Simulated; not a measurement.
Stepwise reaction of `COB(Br)Br` with ammonia, as a gas-phase model of exchange steps in deposition or etching. ΔE in kJ/mol.

Computed with an electronic-structure code on PBE0-D4/def2-TZVP structures; ΔE is electronic, products minus reactants. CCSD(T)/CBS adds triple-zeta CCSD(T) − MP2 to the extrapolated MP2 energy (def2 sets, frozen cores). This one scheme is used for every species. Functionals use def2-TZVPP. B3LYP here is the variant with VWN-RPA as its local correlation; programs differ in this. For Br outer-core shells are correlated without core-valence functions, which leaves a few kJ/mol of doubt a bond. Scalar relativity is left out up to krypton. One conformer a species, not always the lowest.

```
step                              reaction  PBE-D4  B3LYP-D4  ωB97M-V  CCSD(T)/CBS
   1  `COB(Br)Br` + NH₃ → `COB(N)Br` + HBr   -34.0     -42.0    -42.6        -35.0
```

Problem. Give the row of step 2, `COB(N)Br` + NH₃ → `COB(N)N` + HBr. (Estimate.)

Solution. Computed: 
```csv
step,reaction,PBE-D4,B3LYP-D4,ωB97M-V,CCSD(T)/CBS
2,`COB(N)Br` + NH₃ → `COB(N)N` + HBr,10.4,4.7,5.7,9.7
```

Problem. By hand: ΔE of the 2 steps together at CCSD(T)/CBS.

Solution. (-35.0) + (9.7) = -25.3 kJ/mol, or -12.7 kJ/mol a step.

In ΔE each step is higher than the one before. PBE-D4 differs from CCSD(T)/CBS by 0.7 to 1.0 kJ/mol a step. Isolated molecules leave out the surface, adducts and barriers. Largest T1 diagnostic: 0.010.

Wall times of runs on species here (2 to 12 atoms): PBE-D4/def2-TZVPP single point (5 runs), 0.55 to 4.1 s each; PBE0-D4/def2-TZVP vibrational analysis (4 runs), 3.5 s to 2.6 min each. They ran on 2 to 4 threads of AMD EPYC 7R13 or Arm Neoverse V2 (where recorded). Some hosts were shared, so the times are rough. The program was a development build.
